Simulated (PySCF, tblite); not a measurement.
Compound: C₅HF₃O₃.
Bonds: O1–C2 (double), C2–O3, O3–C4, C4–C5 (double), C5–C6, C6–F7, C6–C8 (double), C8–F9, C8–F10, C5–O11, C2–O11. Hydrogens: H12 on C4.

Computed with GFN2-xTB (tblite), gas phase: Langevin dynamics at 600 K from the optimised GFN2-xTB geometry, time step 0.5 fs, friction 0.01 fs⁻¹, 2000 steps. Over the second half of the run the saved frames average 575 K.

Frame at 250 fs, instantaneous temperature 498 K:
```
atom  x, y, z in Å
O1      2.796   -0.085   -0.976
C2      1.788    0.035   -0.387
O3      1.676    0.792    0.699
C4      0.405    1.034    0.988
C5     -0.282    0.263    0.097
C6     -1.767    0.027    0.264
F7     -2.555    0.964    0.688
C8     -2.224   -1.230    0.293
F9     -3.553   -1.496    0.379
F10    -1.422   -2.298    0.104
O11     0.525   -0.326   -0.758
H12     0.117    1.637    1.804
```

Frame at 425 fs, instantaneous temperature 779 K:
```
atom  x, y, z in Å
O1      2.953    0.038   -0.429
C2      1.858   -0.015    0.015
O3      1.480    0.475    1.188
C4      0.115    0.339    1.384
C5     -0.350   -0.303    0.348
C6     -1.770   -0.641    0.262
F7     -2.475    0.501    0.320
C8     -2.356   -1.811    0.064
F9     -3.571   -2.081   -0.086
F10    -1.607   -2.939   -0.064
O11     0.610   -0.441   -0.631
H12    -0.157    0.594    2.410
```

Frame at 625 fs, instantaneous temperature 657 K:
```
atom  x, y, z in Å
O1      2.997   -0.949    0.513
C2      1.831   -0.677    0.636
O3      1.448    0.512    1.040
C4      0.081    0.714    0.959
C5     -0.432   -0.460    0.366
C6     -1.712   -1.031    0.196
F7     -2.776   -0.365    0.755
C8     -1.921   -1.935   -0.758
F9     -3.028   -2.602   -0.846
F10    -0.981   -2.659   -1.299
O11     0.708   -1.336    0.284
H12    -0.488    1.624    0.915
```

Frame at 800 fs, instantaneous temperature 470 K:
```
atom  x, y, z in Å
O1      2.847   -0.632    0.710
C2      1.724   -0.433    0.479
O3      1.143    0.878    0.799
C4     -0.163    0.704    0.647
C5     -0.364   -0.502    0.063
C6     -1.595   -0.950   -0.352
F7     -2.488   -0.023   -0.012
C8     -1.940   -2.109   -0.928
F9     -3.116   -2.466   -1.329
F10    -0.964   -2.924   -1.272
O11     0.796   -1.189   -0.034
H12    -0.711    1.621    0.603
```

Frame at 1000 fs, instantaneous temperature 490 K:
```
atom  x, y, z in Å
O1      2.541   -1.446    1.858
C2      1.580   -1.028    1.339
O3      1.282    0.341    1.144
C4      0.132    0.463    0.481
C5     -0.405   -0.768    0.385
C6     -1.611   -1.081   -0.324
F7     -2.503   -0.088   -0.452
C8     -1.852   -2.431   -0.766
F9     -2.810   -2.909   -1.463
F10    -1.014   -3.407   -0.448
O11     0.520   -1.682    0.854
H12    -0.253    1.502    0.463
```

**Question.** What do single points at PBE0/pcSseg-1 (PySCF, gas phase) give on these frames?

**Answer.** 
```tsv
t (fs)	GFN2-xTB E above start (eV)	DFT E above lowest frame (eV)	HOMO (eV)	LUMO (eV)	dipole (D)
250	0.74	0.19	-7.14	-1.55	3.20
425	0.82	0.08	-7.61	-1.13	3.79
625	0.92	0.39	-7.34	-2.43	3.97
800	0.64	0.00	-6.80	-1.60	2.99
1000	0.62	0.04	-6.77	-1.66	3.34
```

The two levels order the frames differently by energy; measured from each level's lowest frame they differ by 0.12 eV at most. The HOMO–LUMO gap runs from 4.91 to 6.48 eV. These are instantaneous structures, not minima.

**Question.** And the isotropic GIAO shieldings (ppm) from the same runs?

**Answer.** 
```json
{"atom": "O1", "250 fs": "36.1", "425 fs": "28.3", "625 fs": "48.3", "800 fs": "18.9", "1000 fs": "45.6", "mean": "35.4", "range": "29.4"}
{"atom": "C2", "250 fs": "34.7", "425 fs": "28.3", "625 fs": "32.9", "800 fs": "29.3", "1000 fs": "33.1", "mean": "31.7", "range": "6.4"}
{"atom": "O3", "250 fs": "105.6", "425 fs": "94.6", "625 fs": "91.5", "800 fs": "52.2", "1000 fs": "71.6", "mean": "83.1", "range": "53.4"}
{"atom": "C4", "250 fs": "48.4", "425 fs": "49.4", "625 fs": "36.2", "800 fs": "50.5", "1000 fs": "52.1", "mean": "47.3", "range": "15.9"}
{"atom": "C5", "250 fs": "43.1", "425 fs": "43.3", "625 fs": "20.0", "800 fs": "50.6", "1000 fs": "45.3", "mean": "40.5", "range": "30.6"}
{"atom": "C6", "250 fs": "56.4", "425 fs": "62.7", "625 fs": "54.3", "800 fs": "61.3", "1000 fs": "51.3", "mean": "57.2", "range": "11.4"}
{"atom": "F7", "250 fs": "374.1", "425 fs": "338.8", "625 fs": "362.5", "800 fs": "378.7", "1000 fs": "376.5", "mean": "366.1", "range": "39.9"}
{"atom": "C8", "250 fs": "12.4", "425 fs": "21.7", "625 fs": "22.6", "800 fs": "27.7", "1000 fs": "15.9", "mean": "20.1", "range": "15.3"}
{"atom": "F9", "250 fs": "257.5", "425 fs": "273.8", "625 fs": "253.0", "800 fs": "281.9", "1000 fs": "250.5", "mean": "263.3", "range": "31.4"}
{"atom": "F10", "250 fs": "279.3", "425 fs": "273.1", "625 fs": "262.0", "800 fs": "293.7", "1000 fs": "261.2", "mean": "273.9", "range": "32.5"}
{"atom": "O11", "250 fs": "120.8", "425 fs": "67.6", "625 fs": "84.6", "800 fs": "154.4", "1000 fs": "125.6", "mean": "110.6", "range": "86.8"}
{"atom": "H12", "250 fs": "24.1", "425 fs": "24.0", "625 fs": "23.2", "800 fs": "24.3", "1000 fs": "23.6", "mean": "23.8", "range": "1.1"}
```

What follows is the cost of the whole dynamics run. On one thread, x86-64 server (shared host), this took 20 s wall.
